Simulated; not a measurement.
Values are calculated unless marked as measured or tabulated.
Pu+, configuration [Rn] 5f6 7s1.

Level of theory: scalar-relativistic Kohn-Sham, BLYP, spin-polarised, spherical densities, point nucleus; open shells are filled with parallel spins first (spin-orbit coupling, left out, can overturn this in heavy ions) (a radial shooting solver on a logarithmic mesh with Libxc functionals).

Energy parts (Ry):
total: -59144.5892
kinetic: 70333.9120
electron-nucleus: -150403.8536
Hartree: 21909.7420
exchange-correlation: -984.3896

Orbitals (lengths in bohr, moments of r in powers of bohr; r(90%) holds 90 % of the orbital's charge):
1s up: occ. 1; eigenvalue (Ry) -8998.136; <r^4> 1.737e-07; r(90%) 0.0245; <1/r> 128.1; <r^2> 0.0002455
1s down: occ. 1; eigenvalue (Ry) -8998.136; <r^4> 1.737e-07; r(90%) 0.0245; <1/r> 128.1; <r^2> 0.0002455
2s up: occ. 1; eigenvalue (Ry) -1696.543; <r^4> 0.00002355; r(90%) 0.0867; <1/r> 30.17; <r^2> 0.003659
2s down: occ. 1; eigenvalue (Ry) -1696.542; <r^4> 0.00002355; r(90%) 0.0867; <1/r> 30.17; <r^2> 0.003659
2p up: occ. 3; eigenvalue (Ry) -1397.340; <r^4> 0.00002199; r(90%) 0.0851; <1/r> 24.83; <r^2> 0.003316
2p down: occ. 3; eigenvalue (Ry) -1397.339; <r^4> 0.00002199; r(90%) 0.0851; <1/r> 24.83; <r^2> 0.003316
3s up: occ. 1; eigenvalue (Ry) -431.5132; <r^4> 0.0008300; r(90%) 0.210; <1/r> 11.09; <r^2> 0.02345
3s down: occ. 1; eigenvalue (Ry) -431.4714; <r^4> 0.0008299; r(90%) 0.210; <1/r> 11.09; <r^2> 0.02345
3p up: occ. 3; eigenvalue (Ry) -348.9614; <r^4> 0.001009; r(90%) 0.221; <1/r> 9.597; <r^2> 0.02540
3p down: occ. 3; eigenvalue (Ry) -348.9176; <r^4> 0.001009; r(90%) 0.221; <1/r> 9.598; <r^2> 0.02540
3d up: occ. 5; eigenvalue (Ry) -280.0429; <r^4> 0.0007812; r(90%) 0.208; <1/r> 8.882; <r^2> 0.02119
3d down: occ. 5; eigenvalue (Ry) -280.0087; <r^4> 0.0007811; r(90%) 0.208; <1/r> 8.883; <r^2> 0.02118
4s up: occ. 1; eigenvalue (Ry) -111.5259; <r^4> 0.01659; r(90%) 0.442; <1/r> 4.846; <r^2> 0.1078
4s down: occ. 1; eigenvalue (Ry) -111.4979; <r^4> 0.01659; r(90%) 0.442; <1/r> 4.845; <r^2> 0.1078
4p up: occ. 3; eigenvalue (Ry) -84.60412; <r^4> 0.02335; r(90%) 0.482; <1/r> 4.233; <r^2> 0.1267
4p down: occ. 3; eigenvalue (Ry) -84.58067; <r^4> 0.02335; r(90%) 0.482; <1/r> 4.233; <r^2> 0.1267
4d up: occ. 5; eigenvalue (Ry) -58.44151; <r^4> 0.02917; r(90%) 0.512; <1/r> 3.824; <r^2> 0.1379
4d down: occ. 5; eigenvalue (Ry) -58.41577; <r^4> 0.02913; r(90%) 0.511; <1/r> 3.824; <r^2> 0.1378
4f up: occ. 7; eigenvalue (Ry) -31.01026; <r^4> 0.03248; r(90%) 0.526; <1/r> 3.483; <r^2> 0.1355
4f down: occ. 7; eigenvalue (Ry) -30.96958; <r^4> 0.03236; r(90%) 0.526; <1/r> 3.483; <r^2> 0.1353
5s up: occ. 1; eigenvalue (Ry) -25.25082; <r^4> 0.2924; r(90%) 0.902; <1/r> 2.198; <r^2> 0.4570
5s down: occ. 1; eigenvalue (Ry) -25.11436; <r^4> 0.2896; r(90%) 0.900; <1/r> 2.205; <r^2> 0.4549
5p up: occ. 3; eigenvalue (Ry) -16.86067; <r^4> 0.4879; r(90%) 1.03; <1/r> 1.887; <r^2> 0.5848
5p down: occ. 3; eigenvalue (Ry) -16.68043; <r^4> 0.4825; r(90%) 1.02; <1/r> 1.894; <r^2> 0.5815
5d up: occ. 5; eigenvalue (Ry) -8.28074; <r^4> 0.9940; r(90%) 1.23; <1/r> 1.568; <r^2> 0.8109
5d down: occ. 5; eigenvalue (Ry) -8.05828; <r^4> 0.9855; r(90%) 1.23; <1/r> 1.575; <r^2> 0.8062
6s up: occ. 1; eigenvalue (Ry) -4.11848; <r^4> 7.167; r(90%) 2.01; <1/r> 0.9349; <r^2> 2.229
6s down: occ. 1; eigenvalue (Ry) -3.89269; <r^4> 7.461; r(90%) 2.03; <1/r> 0.9258; <r^2> 2.268
6p up: occ. 3; eigenvalue (Ry) -2.14225; <r^4> 18.78; r(90%) 2.56; <1/r> 0.7312; <r^2> 3.520
6p down: occ. 3; eigenvalue (Ry) -1.96797; <r^4> 20.36; r(90%) 2.61; <1/r> 0.7170; <r^2> 3.648
7s up: occ. 1; eigenvalue (Ry) -0.68106; <r^4> 351.1; r(90%) 5.34; <1/r> 0.3358; <r^2> 15.42
5f up: occ. 6; eigenvalue (Ry) -0.65079; <r^4> 15.25; r(90%) 2.30; <1/r> 0.9742; <r^2> 2.466
7s down: occ. 0; eigenvalue (Ry) -0.61364; <r^4> 398.5; r(90%) 5.52; <1/r> 0.3261; <r^2> 16.35
5f down: occ. 0; eigenvalue (Ry) -0.43143; <r^4> 25.35; r(90%) 2.53; <1/r> 0.9402; <r^2> 2.918

The highest occupied level is 5f up at -8.854 eV. The density falls to 0.001 e/bohr^3 at r = 4.55 bohr. Spin moment in Bohr magnetons: 7. For comparison, the ionisation energy in NIST's Atomic Spectra Database is 11.5 eV (semi-empirical). In exact Kohn-Sham theory the highest level is minus the ionisation energy, but local and semilocal functionals leave it too shallow, through self-interaction and a potential that decays too fast; potentials with the right tail come closer.

Timing: the calculation behind this took 0.41 s on one thread (processor not recorded).
